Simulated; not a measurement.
Ideal-gas functions of `[NH2][GeH]1[BH][O]1` at 800 K and 1 bar, from a frequency run at PBE0-D4/def2-TZVP.

Molar mass 117.46 g/mol, point group C1 (symmetry number 1), electronic degeneracy 1, moments of inertia 44.441, 135.153, 151.36 u Å². Harmonic wavenumbers (cm⁻¹, unscaled): 167, 182, 196, 330, 359, 532, 599, 698, 737, 755, 869, 934, 1521, 1571, 2139, 2674, 3599, 3709.

Use S(trans) = R[1.5 ln M + 2.5 ln T − 1.1517]; rotational temperatures θ = 24.2544 K / I; S(rot) = R[ln(√π/σ · √(T³/θAθBθC)) + 1.5]; for each mode x = 1.438777 ν̃/T, S = R[x/(eˣ − 1) − ln(1 − e⁻ˣ)] and H = RT x/(eˣ − 1); 1 cm⁻¹ = 0.0119627 kJ/mol; R = 8.31446 J/(mol·K).

Q: By hand: the entropy, in J/(mol·K).

A: Translation 188.8. Rotation: θ = 0.5458, 0.1795, 0.1602 K, giving 117.9. Vibration, mode by mode: 18.35, 17.64, 17.03, 12.77, 12.09, 8.99, 8.09, 6.95, 6.55, 6.38, 5.40, 4.92, 2.14, 1.99, 0.88, 0.40, 0.10, 0.08, in all 130.7. Electronic 0.0. Sum 437.4 J/(mol·K).

Q: By hand: H − E and G − E in kJ/mol, counted from the electronic energy.

A: Zero-point energy ½ × 21571 × 0.0119627 = 129.0; thermal vibration 52.5; translation, rotation and pV give 4 RT = 26.6. H − E = 208.1 kJ/mol, and G − E = 208.1 − 800 × 437.4/1000 = -141.8 kJ/mol.

Vibration gives 30 % of the entropy. The sum counts one conformer and one mirror image; others add a mixing term.

Wall times of runs on this molecule (8 atoms): PBE0-D4/def2-TZVP relaxation, 26 s; PBE0-D4/def2-TZVP vibrational analysis, 66 s. They ran on 2 threads of Intel Xeon 6975P-C. The hosts were shared, and the program was a development build.
